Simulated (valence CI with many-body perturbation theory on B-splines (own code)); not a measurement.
**Energy levels of Rf21+**

Calculated by valence CI with perturbative core correlation (CI+MBPT): five valence electrons over a frozen Dirac-Fock core [Xe] 4f14 5d10, radial functions for each j: 7 s, 7 p, 7 d, 7 f, 4 g, 2 h, with the one-electron correlation potential Σ1, the two-electron term Σ2, the three-electron term Σ3, Breit, model QED; selected CI, second order for the rest, scaled by the run's own slope (own B-spline code, finite nucleus).

No measured levels were compared; by estimate terms of the open shell hold to a few per cent of their energy, and close levels can change places. Among the levels kept, up to 1100 cm⁻¹ of a level comes from second order outside the variational space, and about a tenth of that is noise between levels of different J, which matters for small intervals. The start configuration was taken from a lighter ion of the sequence.

Levels 1 to 45 of 206, with energies above the lowest level, (5f5/2^3 6s^2) J=9/2. "Leading %" is the weight of the configuration and term that name the level; weights of strongly mixed levels are sums over their largest components and can fall short. In the jj column 3d3/2^4 stands for four electrons in 3d with j = 3/2.

```
No.  Configuration  Term     J  E (eV)  Leading %                 Leading jj      g   Second component
  1         5f³6s²   ⁴I°   9/2   0.000         67        5f5/2^3 6s^2 (93 %)  0.794    26 % 5f³6s² ²H°
  2         5f³6s²   ⁴F°   3/2   2.500         40        5f5/2^3 6s^2 (93 %)  0.770    38 % 5f³6s² ²D°
  3         5f³6s²   ⁴I°  11/2   3.759         89  5f5/2^2 5f7/2 6s^2 (96 %)  0.976     9 % 5f³6s² ²H°
  4         5f³6s²   ⁴G°   5/2   4.150         49        5f5/2^3 6s^2 (87 %)  0.777    26 % 5f³6s² ²F°
  5         5f³6s²   ²G°   9/2   5.332         34  5f5/2^2 5f7/2 6s^2 (92 %)  1.008    23 % 5f³6s² ⁴I°
  6         5f³6s²   ⁴I°  13/2   5.901         57  5f5/2^2 5f7/2 6s^2 (77 %)  1.041    36 % 5f³6s² ²K°
  7         5f³6s²   ⁴S°   3/2   6.080         42  5f5/2^2 5f7/2 6s^2 (95 %)  1.354    28 % 5f³6s² ⁴F°
  8         5f³6s²   ⁴F°   5/2   6.101         64  5f5/2^2 5f7/2 6s^2 (95 %)  0.971    18 % 5f³6s² ⁴G°
  9         5f³6s²   ²G°   7/2   6.365         49  5f5/2^2 5f7/2 6s^2 (96 %)  1.009    28 % 5f³6s² ⁴F°
 10         5f³6s²   ⁴G°   7/2   7.308         61  5f5/2^2 5f7/2 6s^2 (91 %)  1.066    25 % 5f³6s² ⁴F°
 11         5f³6s²   ²K°  15/2   7.315         43  5f5/2^2 5f7/2 6s^2 (80 %)  1.069    29 % 5f³6s² ⁴I°
 12         5f³6s²   ⁴D°   3/2   8.282         43  5f5/2^2 5f7/2 6s^2 (87 %)  1.059    32 % 5f³6s² ²D°
 13         5f³6s²   ⁴D°   1/2   8.292         57  5f5/2^2 5f7/2 6s^2 (97 %)  0.279    42 % 5f³6s² ²P°
 14         5f³6s²   ²H°  11/2   8.320         41  5f5/2^2 5f7/2 6s^2 (86 %)  1.065    35 % 5f³6s² ²I°
 15         5f³6s²   ⁴D°   5/2   8.321         40  5f5/2^2 5f7/2 6s^2 (92 %)  1.136    34 % 5f³6s² ²D°
 16         5f³6s²   ⁴F°   9/2   8.828         31  5f5/2^2 5f7/2 6s^2 (62 %)  1.135    25 % 5f³6s² ²H°
 17         5f³6s²   ²K°  13/2   9.030         52  5f5/2 5f7/2^2 6s^2 (79 %)  1.012    42 % 5f³6s² ⁴I°
 18         5f³6s²   ²H°   9/2  10.212         38  5f5/2 5f7/2^2 6s^2 (89 %)  1.073    35 % 5f³6s² ⁴G°
 19         5f³6s²   ²L°  15/2  10.479         50  5f5/2 5f7/2^2 6s^2 (63 %)  1.068    49 % 5f³6s² ⁴I°
 20         5f³6s²   ²G°   7/2  10.482         45  5f5/2 5f7/2^2 6s^2 (95 %)  1.054    43 % 5f³6s² ⁴F°
 21         5f³6s²   ²H°  11/2  10.771         70  5f5/2 5f7/2^2 6s^2 (82 %)  1.071    14 % 5f³6s² ²I°
 22         5f³6s²   ²D°   3/2  10.886         32  5f5/2 5f7/2^2 6s^2 (90 %)  1.247    31 % 5f³6s² ⁴S°
 23         5f³6s²   ²D°   5/2  11.714         72  5f5/2 5f7/2^2 6s^2 (94 %)  1.182    17 % 5f³6s² ⁴F°
 24         5f³6s²   ²H°   9/2  12.058         53  5f5/2 5f7/2^2 6s^2 (79 %)  1.048    22 % 5f³6s² ⁴G°
 25         5f³6s²   ⁴D°   7/2  12.141         77  5f5/2 5f7/2^2 6s^2 (52 %)  1.345    12 % 5f³6s² ²F°
 26         5f³6s²   ²P°   1/2  12.304         56  5f5/2 5f7/2^2 6s^2 (96 %)  0.380    42 % 5f³6s² ⁴D°
 27         5f³6s²   ⁴G°  11/2  12.348         45  5f5/2 5f7/2^2 6s^2 (90 %)  1.118    31 % 5f³6s² ²I°
 28         5f³6s²   ²I°  13/2  12.824         87  5f5/2 5f7/2^2 6s^2 (97 %)  1.059    11 % 5f³6s² ²K°
 29         5f³6s²   ²D°   3/2  13.075         46  5f5/2 5f7/2^2 6s^2 (92 %)  1.014    35 % 5f³6s² ⁴D°
 30         5f³6s²   ²L°  17/2  13.243         99  5f5/2 5f7/2^2 6s^2 (99 %)  1.057                   
 31         5f³6s²   ²F°   5/2  13.718         50  5f5/2 5f7/2^2 6s^2 (95 %)  1.005    31 % 5f³6s² ⁴D°
 32         5f³6s²   ²K°  15/2  14.631         56        5f7/2^3 6s^2 (80 %)  1.065    22 % 5f³6s² ²L°
 33         5f³6s²   ²G°   9/2  14.718         65        5f7/2^3 6s^2 (62 %)  1.127    16 % 5f³6s² ⁴F°
 34         5f³6s²   ²G°   7/2  15.464         51  5f5/2 5f7/2^2 6s^2 (48 %)  1.023    38 % 5f³6s² ²F°
 35         5f³6s²   ²F°   7/2  15.957         62  5f5/2 5f7/2^2 6s^2 (80 %)  1.090    25 % 5f³6s² ²G°
 36          5f⁴6s    ⁶I   7/2  16.191         66          5f5/2^4 6s (75 %)  0.537      27 % 5f⁴6s ⁴H
 37         5f³6s²   ²G°   9/2  16.304         68  5f5/2 5f7/2^2 6s^2 (60 %)  1.074    24 % 5f³6s² ²H°
 38         5f³6s²   ²D°   3/2  16.472         47        5f7/2^3 6s^2 (94 %)  1.080    34 % 5f³6s² ²P°
 39         5f³6s²   ²H°  11/2  16.508         54        5f7/2^3 6s^2 (88 %)  1.104    25 % 5f³6s² ⁴G°
 40         5f³6s²   ²D°   5/2  17.430         57        5f7/2^3 6s^2 (66 %)  1.121    23 % 5f³6s² ²F°
 41          5f⁴6s    ⁶I   9/2  17.482         54          5f5/2^4 6s (62 %)  0.891      21 % 5f⁴6s ⁴H
 42          5f⁴6s    ⁴F   3/2  18.861         36          5f5/2^4 6s (86 %)  0.589      21 % 5f⁴6s ⁶G
 43       5f²6s²6p   ⁴I°   9/2  19.014         56  5f5/2^2 6s^2 6p1/2 (98 %)  0.822  32 % 5f²6s²6p ²H°
 44          5f⁴6s    ⁴F   5/2  19.301         22          5f5/2^4 6s (81 %)  1.194      21 % 5f⁴6s ⁶F
 45          5f⁴6s    ⁶I  11/2  19.733         76    5f5/2^3 5f7/2 6s (77 %)  1.038      12 % 5f⁴6s ⁴H
```

Where two levels of one J and parity lie close, their mixing, g and order are uncertain.

The ionisation energy to 5f²6s² ³H4 of the next ion comes out as 475.7 eV. All 206 levels together are meant to be complete up to 34.343 eV.

Run time: the calculation behind this took 29 min of wall time on one thread of Intel Xeon at 2.3 GHz. The host was shared, so the time is rough.
